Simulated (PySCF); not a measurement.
HKO (SMILES [OH][K]), singlet, at a GFN2-xTB geometry (bent at oxygen here, whereas the free KOH molecule is linear).

Here is a job for PySCF.
```python
from pyscf import gto, scf, dft

mol = gto.M(
    atom='''
K    -0.515992   -0.253325   -0.435053
O     1.047786    0.444316    0.880931
H     1.421565    1.258641    1.218564
''',
    basis='def2-tzvp',
    charge=0,
    spin=0,
    verbose=4,
)

mf = dft.RKS(mol)
mf.xc = 'm062x'
mf = mf.density_fit(auxbasis='def2-universal-jkfit')
mf.kernel()
```

Task: Predict the HOMO energy from DF-M062X/def2-TZVP in PySCF.

Result: -6.57 eV

Task: Estimate the dipole moment that DF-M062X/def2-TZVP returns for this input.

Result: 7.23 D

Task: Work out the nuclear repulsion energy at this geometry, which depends on neither the functional nor the basis.

Result: 45.0606 Eh
